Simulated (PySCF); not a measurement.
Geometry (Å), atoms numbered from 1 in this order:
```xyz
10

F     2.051   -0.584   -1.868
C     1.478   -1.191   -0.830
F     2.424   -1.450    0.071
F     0.979   -2.351   -1.252
C     0.426   -0.349   -0.249
C    -0.427    0.338    0.228
C    -1.469    1.184    0.821
F    -2.141    0.518    1.759
F    -0.934    2.266    1.385
F    -2.337    1.586   -0.104
```

Geometry: PBE0-D3(BJ)/def2-TZVP; GIAO shifts from PySCF 2.14.0 with density-fitted response routines, gas phase, non-relativistic, averaged over equivalent atoms.

At PBE0/pcSseg-2 (360 basis functions, 37 s wall time on 1 thread of an AMD EPYC 9R45 96-Core, shared host):
| atoms | δ (ppm) |
| --- | --- |
| F1/F3/F4/F8/F9/F10 | -61.7 |
| C2/C7 | 125.5 |
| C5/C6 | 81.9 |

References, each an isolated molecule treated in the same way: 19F (σ = 174.31 ppm) against CFCl3; 13C (σ = 186.03 ppm) against TMS.

Q: Predict the values at B97-2/pcSseg-2 on the same geometry.

A: 
```tsv
atoms	δ at B97-2/pcSseg-2	change
F1/F3/F4/F8/F9/F10	-62.4	-0.7
C2/C7	124.3	-1.2
C5/C6	79.3	-2.6
```

Scale: 19F (175.98 ppm) against CFCl3; 13C (185.38 ppm) against TMS (reference shieldings calculated alike).

The largest change is at C5/C6 (alkyne carbon). Cost: 360 basis functions, 36 s wall time on 1 thread of an AMD EPYC 9R45 96-Core, shared host.

Unscaled 19F shifts against computed CFCl3 carry errors that often reach 10 to 50 ppm.
